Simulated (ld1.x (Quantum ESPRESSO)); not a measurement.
**PBE TM dataset for Cs, scalar-relativistic all-electron reference.**

ld1.x (Quantum ESPRESSO) 7.5 was run on this input:

```
&input
   title='Cs', zed=55., rel=1, dft='PBE', iswitch=3,
   config='[Xe] 5d0 6s0 6p1',
   nld=3, rlderiv=4.50, eminld=-2.0, emaxld=5.0, deld=0.02
 /
 &inputp
   pseudotype=2, tm=.true., lloc=2,
   nlcc=.true., rcore=0.70,
   file_pseudopw='Cs.UPF', file_wfcaegen='ae.wfc', file_wfcncgen='nc.wfc', file_beta='beta', file_chi='chi'
 /
3
6S  1  0   0.00   0.00  4.15  4.15  0.0
6P  2  1   1.00   0.00  3.85  3.85  0.0
5D  3  2   0.00   0.00  0.90  0.90  0.0
 &test
   configts(1)='5d0 6s0 6p1'
 /
```

Command:

```bash
ld1.x < Cs.in > Cs.out
```

Resulting log (shortened: banner, matrices, multipoles, cross overlaps and the repeated all-electron block are left out):

```
Program LD1 v.7.5
     --------------------------- All-electron run ----------------------------

     Cs
     scalar relativistic calculation

     atomic number is 55.00
     dft =PBE   lsd =0 sic =0 latt =0  beta=0.20 tr2=1.0E-14
     Exchange-correlation= PBE
                           (   1   4   3   4   0   0   0)
     mesh =1251 r(mesh) = 101.25750 a.u. xmin = -7.00 dx = 0.01250
     1 Ry =  13.60569312 eV, c = 137.03599908

     n l     nl                  e(Ry)          e(Ha)          e(eV)
     1 0     1S 1( 2.00)     -2631.3567     -1315.6783    -35801.4316
     2 0     2S 1( 2.00)      -412.8328      -206.4164     -5616.8765
     2 1     2P 1( 6.00)      -370.3273      -185.1637     -5038.5598
     3 0     3S 1( 2.00)       -85.9000       -42.9500     -1168.7287
     3 1     3P 1( 6.00)       -72.2233       -36.1117      -982.6483
     4 0     4S 1( 2.00)       -16.2848        -8.1424      -221.5664
     4 1     4P 1( 6.00)       -11.9130        -5.9565      -162.0843
     3 2     3D 1(10.00)       -52.1552       -26.0776      -709.6072
     5 0     5S 1( 2.00)        -2.0575        -1.0287       -27.9931
     5 1     5P 1( 6.00)        -1.0839        -0.5419       -14.7470
     4 2     4D 1(10.00)        -5.5506        -2.7753       -75.5201
     5 2     5D 1( 0.00)        -0.0814        -0.0407        -1.1070
     6 0     6S 1( 0.00)        -0.1984        -0.0992        -2.6995
     6 1     6P 1( 1.00)        -0.0952        -0.0476        -1.2955

     final scf error:  3.5E-15 reached in  24 iterations

     Etot =  -15573.766826 Ry,   -7786.883413 Ha, -211891.892202 eV

     Ekin =   16409.232064 Ry,    8204.616032 Ha,  223258.975844 eV
     Encl =  -37682.897909 Ry,  -18841.448955 Ha, -512701.944938 eV
     Eh   =    6083.827462 Ry,    3041.913731 Ha,   82774.689465 eV
     Exc  =    -383.928443 Ry,    -191.964221 Ha,   -5223.612573 eV

     normalization and overlap integrals

     s(1S/1S) =  1.000000  <r> =   0.0261  <r2> =    0.0009  r(max) =   0.0169
     s(2S/2S) =  1.000000  <r> =   0.1121  <r2> =    0.0148  r(max) =   0.0947
     s(2P/2P) =  1.000000  <r> =   0.0982  <r2> =    0.0118  r(max) =   0.0765
     s(3S/3S) =  1.000000  <r> =   0.2990  <r2> =    0.1022  r(max) =   0.2739
     s(3P/3P) =  1.000000  <r> =   0.2970  <r2> =    0.1023  r(max) =   0.2672
     s(4S/4S) =  1.000000  <r> =   0.6947  <r2> =    0.5447  r(max) =   0.6409
     s(4P/4P) =  1.000000  <r> =   0.7394  <r2> =    0.6221  r(max) =   0.6738
     s(3D/3D) =  1.000000  <r> =   0.2736  <r2> =    0.0884  r(max) =   0.2215
     s(5S/5S) =  1.000000  <r> =   1.7396  <r2> =    3.4109  r(max) =   1.5375
     s(5P/5P) =  1.000000  <r> =   2.0771  <r2> =    4.9192  r(max) =   1.7863
     s(4D/4D) =  1.000000  <r> =   0.8366  <r2> =    0.8151  r(max) =   0.7172
     s(5D/5D) =  1.000000  <r> =   5.2488  <r2> =   35.2405  r(max) =   3.0577
     s(6S/6S) =  1.000000  <r> =   5.5986  <r2> =   35.8041  r(max) =   4.5616
     s(6P/6P) =  1.000000  <r> =   7.7589  <r2> =   67.9350  r(max) =   6.8051

     ------------------------ End of All-electron run ------------------------

     --------------------- Generating NC pseudopotential ---------------------

      Generating local pot.: lloc=2, matching radius rcloc =   0.9000

      Computing core charge for nlcc:

       r > 0.71 : true rho core
       r < 0.71 : rho core = a sin(br)/r    a=  54.33  b=   3.14

      Integrated core pseudo-charge :  29.95

      Wfc   6S  rcut= 4.127  Using Troullier-Martins method

      Wfc   6P  rcut= 3.829  Using Troullier-Martins method

     ------------------- End of pseudopotential generation -------------------

     Computing logarithmic derivative in   4.47692

       Warning: n=3, l=2 expected 0 nodes, found 1
       Setting wfc to zero for this iteration
       (This warning will only be printed once per wavefunction)

     Computing logarithmic derivative in   4.47692
     Computing the partial wave expansion
     R is outside the sphere for l=    0 j= 0.00
     R is outside the sphere for l=    1 j= 0.00
       no projector for channel:   2

     ---------------------- Testing the pseudopotential ----------------------

     Cs
     scalar relativistic calculation

     atomic number is 55.00   valence charge is  1.00
     dft =PBE   lsd =0 sic =0 latt =0  beta=0.20 tr2=1.0E-14
     mesh =1251 r(mesh) = 101.25750 xmin = -7.00 dx = 0.01250

     n l     nl             e AE (Ry)        e PS (Ry)    De AE-PS (Ry)
     3 2     5D   1( 0.00)       -0.08136       -0.08136        0.00000
     1 0     6S   1( 0.00)       -0.19841       -0.19841        0.00000
     2 1     6P   1( 1.00)       -0.09521       -0.09521       -0.00000

     eps = 7.1E-16  iter =  3

     Etot =  -15573.766826 Ry,   -7786.883413 Ha, -211891.892202 eV
     Etotps =   -64.937123 Ry,     -32.468562 Ha,    -883.514570 eV

     Ekin =       0.130574 Ry,       0.065287 Ha,       1.776545 eV
     Encl =      -0.397291 Ry,      -0.198645 Ha,      -5.405417 eV
     Ehrt =       0.116296 Ry,       0.058148 Ha,       1.582293 eV
     Ecxc =     -64.909515 Ry,     -32.454758 Ha,    -883.138948 eV
     (Ecc =     -64.753639 Ry,     -32.376820 Ha,    -881.018141 eV)
     Epseu=       0.122813 Ry,       0.061406 Ha,       1.670956 eV

     ---------------------- End of pseudopotential test ----------------------
```

Note: ghost states, extra bound levels that the all-electron valence spectrum of the same l lacks: s at -533.7 eV, p at -158.2 eV, s at -123.1 eV, d at -76.5 eV, p at -15.8 eV. A true bound ghost makes a file unfit for plane-wave use. The 5d radius (0.90 bohr) lies inside the outermost node of the all-electron wave (1.05 bohr), which a nodeless pseudo-wave cannot match soundly.

Generation and configuration tests took about 1.2 s on one core of a shared server CPU.
